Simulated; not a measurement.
**Abstraction of H: C2H8O2Si + SiH2(SH) → C2H7O2Si + SiH3(SH)**

Species: C2H8O2Si `CO[SiH2]OC`, singlet; SiH2(SH), doublet; C2H7O2Si `CO[SiH]OC`, doublet; SiH3(SH) (sulfanylsilane), singlet. A radical takes H: the energy is the difference in strength between two Si–H bonds in different surroundings.

Shapes, held fixed at every level: PBE0-D4/def2-TZVP. Flexible molecules stand in one conformer, not always the lowest. Programs: an electronic-structure code. Electronic energies: no zero-point or thermal term.

Estimate ΔE of this reaction.

The highest level, CCSD(T)/CBS estimate, gives ΔE = +30.7 kJ/mol; the levels span +26.9 to +32.2. The column of differences is taken from that level and isn't an error. No measured value is set beside it here. Open shells run unrestricted. The CBS estimate extrapolates MP2 from def2-TZVPP and def2-QZVPP and adds CCSD(T) − MP2 in the triple-zeta set, cores frozen. Core time is wall time times threads, on shared x86 and Arm servers, and rough.

```json
{"level": "HF/def2-TZVPP", "kind": "Hartree–Fock", "ΔE (kJ/mol)": "+28.7", "less CCSD(T)/CBS estimate": "-2.0", "core time (sum over the molecules)": "–"}
{"level": "PBE-D4/def2-TZVPP", "kind": "GGA", "ΔE (kJ/mol)": "+26.9", "less CCSD(T)/CBS estimate": "-3.8", "core time (sum over the molecules)": "28 s"}
{"level": "B3LYP-D4/def2-TZVPP", "kind": "global hybrid", "ΔE (kJ/mol)": "+29.3", "less CCSD(T)/CBS estimate": "-1.4", "core time (sum over the molecules)": "49 s"}
{"level": "PBE0-D4/def2-TZVPP", "kind": "global hybrid", "ΔE (kJ/mol)": "+28.8", "less CCSD(T)/CBS estimate": "-1.9", "core time (sum over the molecules)": "38 s"}
{"level": "wB97M-V/def2-TZVPP", "kind": "range-separated hybrid", "ΔE (kJ/mol)": "+31.5", "less CCSD(T)/CBS estimate": "+0.8", "core time (sum over the molecules)": "1.8 min"}
{"level": "wB97X-V/def2-TZVPP", "kind": "range-separated hybrid", "ΔE (kJ/mol)": "+28.9", "less CCSD(T)/CBS estimate": "-1.8", "core time (sum over the molecules)": "81 s"}
{"level": "CCSD/def2-TZVPP", "kind": "coupled cluster or CI", "ΔE (kJ/mol)": "+32.2", "less CCSD(T)/CBS estimate": "+1.5", "core time (sum over the molecules)": "–"}
{"level": "CCSD(T)/CBS estimate", "kind": "coupled cluster or CI", "ΔE (kJ/mol)": "+30.7", "less CCSD(T)/CBS estimate": "0.0", "core time (sum over the molecules)": "13 min"}
```

Timing: 27 of the runs behind this (inputs of 5 to 13 atoms) took 1.1 s to 3.4 min of wall time each (median 6.5 s), on 2 to 4 threads of AMD EPYC 7R13 or Intel Xeon Platinum 8259CL (where recorded), plus one NVIDIA H100 GPU for one of the runs. Of these: PBE-D4/def2-TZVPP single point (4 runs), 1.1 to 5.5 s each on 2 to 4 threads; B3LYP-D4/def2-TZVPP single point (4 runs), 1.4 to 9.5 s each on 2 to 4 threads; CCSD(T)/def2-TZVPP single point (4 runs), 8 s to 2.5 min each on 2 to 4 threads, plus one NVIDIA H100 GPU for one of the runs; PBE0-D4/def2-TZVP vibrational analysis (3 runs), 19 s to 3.4 min each on 2 to 4 threads. Each time covers all that its run computed. Some hosts and some GPUs were shared with other jobs. The program was a development build.
